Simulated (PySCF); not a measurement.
Al2(mu-OMe)2(F)4 (C₂H₆Al₂F₄O₂), SMILES C[O][Al]([F])[F].[F][Al]([O]C)[F] (of the two monomers; the molecule is their bridged dimer), neutral, multiplicity 1.

Geometry optimised at B3LYP-D3(BJ)/def2-SVP. The isomer is the one that the SMILES or the coordinates give; other isomers of the formula were not compared. Other conformers were not sampled.

Computed with PBE/def2-SVP run with PySCF.

The molecule is in vacuum.

Q: Estimate the frontier levels, gap, dipole moment and polarisability. (The exact figures need the calculation; the answer reports its results.)

A: 
The highest occupied level comes out as -8.00 eV and the lowest empty level comes out as -1.17 eV. The orbital gap is 6.83 eV and the dipole moment is 0.00 D. The quadrupole, principal values (traceless, Buckingham form, about the centre of nuclear charge) is -19.24, -11.45, 30.69 D·Å. The mean static polarisability comes out as 59.9 bohr³ (8.87 Å³) and the polarisability, principal values is 53.0, 58.8, 67.8 bohr³.
